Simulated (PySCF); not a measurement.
# Simulated characterisation data

PySCF 2.14 calculation with shieldings: GIAO PBE0/pcSseg-1, GFN2-xTB geometry and couplings computed with B3LYP/pcJ-1 (spin–dipole term left out of most H,H and C,H couplings); gas phase, one averaged value for each set of equivalent atoms, single conformer, relativity neglected.

Scale: TMS for $^{1}$H (σ = 31.72 ppm) and $^{13}$C (σ = 186.93 ppm) (reference shieldings calculated alike). Multiplet labels drop J under 1 Hz and among equivalent protons, and merge close values. Unscaled 3J(H,H) run several per cent high. Splittings of carbon signals by F and P are missing where no couplings were computed. Where no couplings were computed, multiplicities follow the n + 1 count of equivalent neighbours, and m marks all less simple cases (inequivalent or close neighbours, rings, F or P nearby). Shifts are as computed. Against solution values, carbons near 30 ppm lie about +3 ppm off and those near 130 ppm about +5 ppm. Of 1211 compounds with measured shifts, 218 miss one by over three times the rms of a fit or turn the order of signals round; such compounds aren't used in these exercises.

**1.** 3-fluoroanisole, C$_{7}$H$_{7}$FO. $^{1}$H NMR (400 MHz, computed): δ 7.52 (m, 1H), 7.00 (d, 1H), 6.89 (m, 1H), 6.51 (m, 1H), 3.92 (s, 3H). $^{13}$C{$^{1}$H} NMR (computed): δ 174.0 (C), 168.2 (C), 135.8 (CH), 118.8 (CH), 111.9 (CH), 101.3 (CH), 56.0 (CH3).

**2.** 2H-pyran-2-one, C$_{5}$H$_{4}$O$_{2}$. $^{1}$H NMR (400 MHz, computed): δ 7.73 (dt, J = 6.2, 1.6 Hz, 1H), 7.40 (ddd, J = 10.5, 7.2, 1.9 Hz, 1H), 6.42 (dd, J = 10.5, 1.4 Hz, 1H), 6.11 (dd, J = 7.2, 6.2 Hz, 1H). $^{13}$C{$^{1}$H} NMR (computed): δ 163.4, 161.7, 148.7, 123.9, 110.2.

**3.** SMILES C1C(=C)/C(=C\C)C1, C$_{7}$H$_{10}$. $^{1}$H NMR (400 MHz, computed): δ 5.61 (m, 1H), 5.55 (m, 1H), 5.25 (m, 1H), 2.59 (m, 2H), 2.59 (m, 2H), 1.98 (m, 3H). $^{13}$C{$^{1}$H} NMR (computed): δ 155.4, 144.5, 130.7, 113.8, 28.2, 27.8, 18.2.

Wall-clock times with 11 to 17 atoms in the input: PBE0/pcSseg-1 NMR shielding (3 runs), 9.2 to 53 s each; B3LYP/pcJ-1 indirect spin-spin coupling (2 runs), 19 to 57 s each. They ran on one thread (processor not recorded). The times give a sense of scale, and aren't a controlled comparison.
